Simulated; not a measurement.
Results of a calculation; reference values are marked as such.
Species: the lawrencium ion Lr2+. Configuration: [Rn] 5f14 7s1 (the NIST ground configuration). Code: a radial shooting solver on a logarithmic mesh with Libxc functionals. Model: Dirac Kohn-Sham, Slater X-alpha with alpha = 0.827, spin-unpolarised, spherical densities, finite nucleus; Fermi nuclear charge, rms radius 5.95 fm (estimated from 0.836 A^(1/3) + 0.57 fm).

X-ray form factor f0, the Fourier transform of the density (f0(0) = 101):

sin(theta)/lambda (1/angstrom),f0 (electrons)
0.05,100.005
0.1,97.268
0.15,93.346
0.2,88.787
0.25,83.987
0.3,79.209
0.4,70.339
0.5,62.826
0.6,56.661
0.8,47.361
1,40.675
1.25,34.404
1.5,29.394
2,21.613

Cost: the run behind this took 0.39 s (wall time) on one thread (processor not recorded).
